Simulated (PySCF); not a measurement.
# Bonding in `CCC[P@@H+]1C=C1CC`

Compound: C7H14P (charge +1).
SMILES with atom numbers: `[CH3:1][CH2:2][CH2:3][P@@H+:4]1[CH:5]=[C:6]1[CH2:7][CH3:8]` (hydrogens: H9, H10, H11 on C1; H12, H13 on C2; H14, H15 on C3; H16 on P4; H17 on C5; H18, H19 on C7; H20, H21, H22 on C8)

Geometry (GFN2-xTB, Å), atoms numbered from 1 in this order:
```xyz
22
C7H14P angstrom
C      2.4077   -1.3086    0.4429
C      2.8910    0.1321    0.4175
C      1.7360    1.1057    0.6476
P      0.4288    0.8528   -0.6113
C     -1.1516    1.6441   -0.4060
C     -1.2647    0.3175   -0.3049
C     -2.1445   -0.8255   -0.0818
C     -3.5874   -0.3658    0.1181
H      1.9719   -1.5564    1.4078
H      1.6493   -1.4659   -0.3326
H      3.2294   -1.9930    0.2540
H      3.6374    0.2914    1.1966
H      3.3685    0.3453   -0.5416
H      2.0705    2.1465    0.5829
H      1.2667    0.9514    1.6248
H      0.8901    0.8541   -1.9145
H     -1.7025    2.5591   -0.3677
H     -1.7953   -1.3861    0.7913
H     -2.0733   -1.5041   -0.9377
H     -3.9440    0.1726   -0.7557
H     -3.6698    0.2833    0.9855
H     -4.2248   -1.2310    0.2735
```

Bond orders from the PBE0/pcSseg-1 density (PySCF). Geometry: GFN2-xTB, one conformer, isolated ion.

Question: Where do the orders between heavy atoms depart from those drawn in the SMILES?

Answer: The largest departure is 0.488, at C5–C6 (drawn double, 1.512). Drawn double or triple, more than 0.30 short of the drawn order: C5–C6 (1.512). The SMILES, with its formal charges, is one Lewis structure only.

Question: Give the Mayer order of every bond, beside its length.

Answer: 
| bond | drawn as | length (Å) | Mayer order |
| --- | --- | --- | --- |
| C1–C2 | single | 1.520 | 1.045 |
| C2–C3 | single | 1.528 | 1.015 |
| C3–P4 | single | 1.832 | 0.944 |
| P4–C5 | single | 1.779 | 1.050 |
| C5–C6 | double | 1.335 | 1.512 |
| C6–C7 | single | 1.460 | 1.017 |
| C7–C8 | single | 1.527 | 1.052 |
| C6–P4 | single | 1.802 | 0.967 |
| C1–H9 | single | 1.087 | 0.958 |
| C1–H10 | single | 1.096 | 0.939 |
| C1–H11 | single | 1.086 | 0.958 |
| C2–H12 | single | 1.091 | 0.933 |
| C2–H13 | single | 1.092 | 0.943 |
| C3–H14 | single | 1.095 | 0.915 |
| C3–H15 | single | 1.095 | 0.914 |
| P4–H16 | single | 1.382 | 0.866 |
| C5–H17 | single | 1.069 | 1.013 |
| C7–H18 | single | 1.095 | 0.908 |
| C7–H19 | single | 1.095 | 0.908 |
| C8–H20 | single | 1.087 | 0.960 |
| C8–H21 | single | 1.086 | 0.961 |
| C8–H22 | single | 1.086 | 0.952 |

By pair of heavy elements: C–C: lowest C2–C3 and C6–C7 (1.015, 1.528 Å), highest C5–C6 (1.512, 1.335 Å); in 2 of the 10 pairs the longer bond (by over 0.003 Å) has the higher order (by 0.02 or more). C–P: lowest C3–P4 (0.944, 1.832 Å), highest P4–C5 (1.050, 1.779 Å). Bonds named together lie within 0.004.

Question: Sum the orders of all bonds at each heavy atom with more than one neighbour and set the sums beside the valence in the SMILES.

Answer: C1 3.900 (drawn 4), C2 3.936 (drawn 4), C3 3.788 (drawn 4), P4 3.827 (drawn 4), C5 3.575 (drawn 4), C6 3.496 (drawn 4), C7 3.885 (drawn 4), C8 3.925 (drawn 4). Orders between atoms that aren't bonded are not in these sums.

For a closed shell the Mayer order of atoms A and B is Σ (PS)μν (PS)νμ over the basis functions μ on A and ν on B, with P the density and S the overlap matrix.

The run behind these numbers computed NMR shieldings as well. Time: 43 s wall; peak memory 0.95 GiB. Hardware: one thread of an Arm Neoverse V2, no GPU, on a shared host.
